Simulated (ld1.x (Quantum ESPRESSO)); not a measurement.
## actinium (Ac), TM: configuration errors across variants

actinium (Ac), norm-conserving Troullier–Martins (Kleinman–Bylander form), made with ld1.x (Quantum ESPRESSO) 7.5 (Wu–Cohen, scalar-relativistic). Core [Xe] 4f14 5d10, reference 6s2 6p6 6d1 7s2 7p0. Waves: 6s (bound): rc 2.80 bohr; 6p (bound): rc 3.15 bohr; 6d (bound): rc 3.30 bohr; 5f channel at 0.4 Ry: rc 2.60 bohr. Local part: all-electron potential smoothed inside 1.95 bohr (lloc = -2). Core correction: none.

Occupied shells without a wave of their own: 7s. They enter only through the test configuration that unscreens the potential.

All-electron excitation energies from the reference (eV): (1) 6s2 6p6 6d1 7s1 7p0 6.295; (2) 6s2 6p6 6d1 7s0 7p0 17.482; (3) 6s2 6p6 6d0 7s0 7p0 34.519; (4) 6s2 6p6 6d0 7s2 7p0 5.156; (5) 6s2 6p6 6d0 7s2 7p1 1.466; (6) 6s1 6p6 6d1 7s2 7p0 45.541; (7) 6s2 6p6 6d1 7s0 7p2 5.911.

For the base: The 7s level has no wave, so the channel is fitted at the deeper level alone: the likely source of the large errors.

On the changes marked as counting shells twice: ld1.x takes every shell without a wave as core, so the model core holds the marked electrons as well and exchange and correlation see them twice. This cancels in the reference configuration, but the file is broken for other ones, and its errors say nothing about a proper core correction.

Tests that are not counted but printed errors over 1 eV. “wave 6p (bound): rc 3.15 bohr becomes 6p (bound): rc 1.92 bohr”: 6s2 6p6 6d0 7s2 7p1 (solver errors, printed error -826 eV); 6s2 6p6 6d1 7s0 7p2 (solver errors, printed error -24.6 eV).

5 further variants failed, have other tests or another functional or relativity, and are left out.

A true bound ghost makes a file unfit for plane-wave use even where its test errors are small: the radial tests pick states by their node count and pass the ghost by.

The file “base” misses its own reference levels by 1.2 eV. The file “core correction a·sin(br)/r model core inside 2.30 bohr (7s counted twice)” misses its own reference levels by 1.2 eV. The file “wave 6p (bound): rc 3.15 bohr becomes 6p (bound): rc 1.92 bohr” misses its own reference levels by 1.2 eV. The file “wave 5f channel at 0.4 Ry: rc 2.60 bohr becomes 5f channel at 0.4 Ry: rc 3.32 bohr” misses its own reference levels by 1.2 eV. The file “wave 5f channel at 0.4 Ry: rc 2.60 bohr becomes 5f channel at 0.48 Ry: rc 2.60 bohr” misses its own reference levels by 1.2 eV. The file “all radii scaled by about 0.92 (s 2.58, p 2.90, d 3.04, f 2.40 bohr); local potential all-electron potential smoothed inside 1.80 bohr (lloc = -2)” misses its own reference levels by 1.3 eV.

Errors AE − PS in meV (a dash: test not solved or not reliable):

```tsv
change	(1)	(2)	(3)	(4)	(5)	(6)	(7)	bound ghosts
base	-1602	-4520	-6007	-5.4	+119	+367	-3003	none
core correction a·sin(br)/r model core inside 2.30 bohr (7s counted twice)	-1756	-5111	-7036	-103	+74	+283	-3208	none
wave 6p (bound): rc 3.15 bohr becomes 6p (bound): rc 1.92 bohr	-1604	-4546	-6064	-3.1	–	+343	–	none
wave 5f channel at 0.4 Ry: rc 2.60 bohr becomes 5f channel at 0.4 Ry: rc 3.32 bohr	-1602	-4520	-6007	-5.4	+119	+367	-3003	f
wave 5f channel at 0.4 Ry: rc 2.60 bohr becomes 5f channel at 0.48 Ry: rc 2.60 bohr	-1602	-4520	-6007	-5.4	+119	+367	-3003	none
all radii scaled by about 0.92 (s 2.58, p 2.90, d 3.04, f 2.40 bohr); local potential all-electron potential smoothed inside 1.80 bohr (lloc = -2)	-1757	-5208	-6893	+31	+127	+575	-3560	none
```

Q: Give the same row for: local potential all-electron potential smoothed inside 3.10 bohr (lloc = -2).

A: -234, -651, -897, +4.3, +3.4, -56, -442; bound ghosts: none.

Timing: 7 timed runs behind this needed 2.7 to 3.8 s of wall time each (median 2.8 s), on one thread (processor not recorded).
